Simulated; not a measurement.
The gradient vanishes at this geometry of H4O4Si, reached from a start meant as Si(OH)4.

```xyz
9

O      0.2780    -0.6275    -1.0533
Si    -0.0509    -0.1096     0.5031
O     -0.5671     1.4315     0.5777
O     -1.0135    -0.7289    -1.6815
O      1.3998    -0.1983     1.2483
H      0.0988     2.1200     0.5276
H     -1.1099    -0.9437     1.0860
H     -0.9824     0.0230    -2.2867
H      1.9471    -0.9664     1.0788
```
Charge 0, spin multiplicity 1.

### Question
Minimum or saddle, according to PBE0/def2-TZVP, restricted as run?

### Answer
Minimum. Modes (cm⁻¹): 101, 168, 220, 241, 268, 326, 356, 388, 760, 802, 810, 831, 889, 929, 983, 1019, 1386, 2317, 3804, 3915, 3927. Another start of this set ends 4.78 eV lower at this level (the intended structure, SMILES O[Si](O)(O)O; S4).
